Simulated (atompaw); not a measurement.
**Plane-wave convergence, PAW (atompaw) potential for Cr**

```
Element                 : Cr
Generator               : atompaw 4.2.0.5
Type                    : PAW
Functional              : LDA (PW92)
Relativity              : scalar-relativistic
Frozen core             : [Ar]
Valence charge          : 6
Reference configuration : 3d5 4s0.75 4p0.25
Partial waves           : 4s (bound): rc 3.00 bohr; 4s channel at 0.25 Ry: rc 3.00 bohr; 4p (bound): rc 3.00 bohr; 4p channel at 0.2 Ry: rc 3.00 bohr; 3d (bound): rc 1.40 bohr; 3d channel at 1.95 Ry: rc 1.40 bohr
Local potential         : bessel scheme, radius 2.85 bohr
Core correction         : smooth core density matched at 2.60 bohr
Augmentation charge     : besselshape compensation charge, radius 2.75 bohr; PAW radius 3.00 bohr; waves and projectors: custom polynom2 7 10 vanderbiltortho
```

The pseudo-atom Hamiltonian at the reference potential is diagonalised in spherical Bessel functions j_l(qr) that vanish at 20 bohr, with q² up to the cutoff. All-electron valence levels (Ry): 4s -0.3275, 4p -0.0962, 3d -0.2567.

Task: How do the lowest levels (Ry) of each channel move with the cutoff, and are there ghosts?

Result:

| cutoff (Ry) | s #1 | s #2 | p #1 | p #2 | d #1 | f #1 | f #2 | Σ f·Δε (mRy) |
| --- | --- | --- | --- | --- | --- | --- | --- | --- |
| 8 | -0.3272 | -0.0094 | -0.0960 | 0.0347 | 0.0352 | 0.0935 | 0.2158 | 1457.6 |
| 15 | -0.3275 | -0.0094 | -0.0962 | 0.0347 | -0.0521 | 0.0935 | 0.2158 | 1020.7 |
| 25 | -0.3275 | -0.0094 | -0.0962 | 0.0347 | -0.2398 | 0.0935 | 0.2158 | 82.2 |
| 35 | -0.3275 | -0.0094 | -0.0962 | 0.0347 | -0.2465 | 0.0935 | 0.2158 | 48.5 |
| 50 | -0.3275 | -0.0095 | -0.0962 | 0.0347 | -0.2495 | 0.0935 | 0.2158 | 33.6 |
| 70 | -0.3275 | -0.0095 | -0.0962 | 0.0347 | -0.2502 | 0.0935 | 0.2158 | 30.2 |
| 100 | -0.3275 | -0.0095 | -0.0962 | 0.0347 | -0.2512 | 0.0935 | 0.2158 | 25.1 |
| 140 | -0.3275 | -0.0095 | -0.0962 | 0.0347 | -0.2519 | 0.0935 | 0.2158 | 21.9 |
| 180 | -0.3275 | -0.0095 | -0.0962 | 0.0347 | -0.2538 | 0.0935 | 0.2158 | 12.3 |
| 260 | -0.3275 | -0.0095 | -0.0962 | 0.0347 | -0.2554 | 0.0935 | 0.2158 | 4.1 |
| 400 | -0.3275 | -0.0095 | -0.0962 | 0.0347 | -0.2562 | 0.0935 | 0.2158 | 0.0 |

Result: no extra level below or beside the all-electron valence levels (s, p, d, f tested); 10 mRy is reached at 200 Ry and 1 mRy at over 300 Ry.

Time and hardware: the atompaw run behind this needed 7.1 s of wall time on one thread (processor not recorded).
